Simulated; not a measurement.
Reactions of C2H8O2Si, SMILES `CO[SiH2]OC`.

Computed with an electronic-structure code on PBE0-D4/def2-TZVP structures; ΔE is electronic, products minus reactants. CCSD(T)/CBS adds triple-zeta CCSD(T) − MP2 to the extrapolated MP2 energy (def2 sets, frozen cores). This one scheme is used for every species, atoms too. Open shells (•) are unrestricted, without spin–orbit coupling. Spin–orbit coupling would lower the free atoms: a little for Cl. Elements past krypton have def2 core potentials. For Ge, I outer-core shells are correlated without core-valence functions, so the limit isn't a true one: a few kJ/mol of doubt a bond, and 10 to 20 or more in all where bonds break to atoms. Scalar relativity is left out up to krypton. Each species was taken in one conformer, which may not be the lowest. Close contacts that the SMILES don't draw, and that count in the energies: Al···F 2.14 Å in `FC[BH][AlH2]`; H···Al 1.98 Å in `[CH3][AlH][SiH2]S[SiH3]`.

```csv
reaction,HF/CBS(def2) (kJ/mol),CCSD/CBS(def2) (kJ/mol),CCSD(T)/CBS(def2) (kJ/mol)
`CO[SiH2]OC` + `N[SiH2]F` → `CO[SiH2]N[SiH2]F` + CH₃OH,48,42,41
`CO[SiH2]OC` + `FC[BH][AlH2]` → `CO[SiH2][BH][AlH2]` + `COCF`,172,176,176
`CO[SiH2]OC` + CH₄ → `CO[SiH2]C` + CH₃OH,128,117,116
`CO[SiH2]OC` + H₂S → `CO[SiH2]S` + CH₃OH,63,53,51
`CO[SiH2]OC` + `[SH][GeH3]` → `CO[SiH2][S][GeH3]` + CH₃OH,62,42,39
`CO[SiH2]OC` + `[CH3][AlH][SiH2]S[SiH3]` → `CO[SiH2][AlH][CH3]` + `CO[SiH2]S[SiH3]`,26,41,45
`CO[SiH2]OC` + `B[SiH2]N` → `CO[SiH2][SiH2]N` + `BOC`,-31,-46,-50
`CO[SiH2]OC` + `[F][Ge]([F])([F])[I]` → `CO[SiH](I)OC` + `[F][GeH]([F])[F]`,-28,-36,-37
`CO[SiH2]OC` + `C#C[SiH2]N` → `CO[SiH2][SiH2]N` + `C#COC`,269,259,256
`CO[SiH2]OC` + Cl• → `CO[SiH]OC`• + HCl,17,-17,-23
```

Largest T1 diagnostic: 0.014, for `BOC`.

Wall-clock times of runs on species here (2 to 14 atoms): PBE0-D4/def2-TZVP relaxation (26 runs), 0.6 to 81 s each on 2 to 4 threads, plus one NVIDIA H100 GPU for 5 of the runs; PBE0-D4/def2-TZVP vibrational analysis (18 runs), 1.5 s to 3.8 min each on 2 to 4 threads, plus one NVIDIA H100 GPU for one of the runs. They ran on various AMD EPYC, Arm Neoverse and Intel Xeon processors (where recorded). Some hosts and some GPUs were shared, and the program was a development build.
